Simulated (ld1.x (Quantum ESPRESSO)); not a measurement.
## Pseudopotential generation for americium (Am): TM, LDA (PZ), scalar-relativistic.

```
Element                 : Am
Generator               : ld1.x (Quantum ESPRESSO) 7.5
Type                    : norm-conserving Troullier–Martins (Kleinman–Bylander form)
Functional              : LDA (PZ)
Relativity              : scalar-relativistic
Frozen core             : [Xe] 4f14 5d10 5f6
Valence charge          : 11
Reference configuration : 6s2 6p6 6d1 7s1 7p0 (charge +1)
Partial waves           : 6s (bound): rc 2.15 bohr; 6p (bound): rc 2.45 bohr; 6d (bound): rc 3.05 bohr
Local potential         : all-electron potential smoothed inside 2.60 bohr (lloc = -2)
Core correction         : a·sin(br)/r model core inside 1.30 bohr
```

Occupied shells without a wave of their own: 7s. They enter only through the test configuration that unscreens the potential, and ld1.x also counts them in the model core charge.

All-electron outer shells of the reference configuration (LDA (PZ), scalar-relativistic, ld1.x):

```csv
shell,level (eV),outermost node (bohr),outermost maximum (bohr)
6s,-60.69,0.73,1.26
6p,-31.90,0.83,1.50
5f,-12.53,0.41,0.95
7s,-10.04,1.63,3.15
6d,-8.13,1.00,2.24
7p,-5.60,2.06,4.25
```

Problem. Does the generator finish with these settings?

Solution. Yes, a potential is produced.

Problem. Estimate the cutoffs (Ry, on a coarse ladder) from which the occupation-weighted sum of valence levels, in a spherical-Bessel basis at the reference potential, stays within 10 and 1 mRy of its value at 400 Ry.

Solution. 30 Ry and 40 Ry.

Problem. Does the potential have ghost states?

Solution. No extra level below or beside the all-electron valence levels (s, p, d, f tested).

Problem. Which valence shell sets the plane-wave cutoff?

Solution. 6s: its level needs 40 Ry to come within 1 mRy, against 21 Ry for 6p.

Problem. Tests: 6s2 6p6 6d1 7s2 7p0; 6s2 6p6 6d1 7s0 7p0; 6s2 6p6 6d0 7s0 7p0; 6s2 6p6 6d2 7s1 7p0; 6s1 6p6 6d1 7s2 7p0; 6s2 6p6 6d0 7s2 7p0; 6s2 6p6 6d1.5 7s1.5 7p0. Which has the largest error in its energy relative to the reference configuration, and how large is it?

Solution. 6s2 6p6 6d0 7s0 7p0, with -1260 meV (all-electron minus pseudo) on +31.84 eV.

ld1.x takes every shell without a wave as core, so the model core holds the 7s electrons as well and exchange and correlation see them twice. This cancels in the reference configuration, but the file is broken for other ones, and its errors say nothing about a proper core correction.

The calculation behind this took 3.4 s of wall time on one thread (processor not recorded).
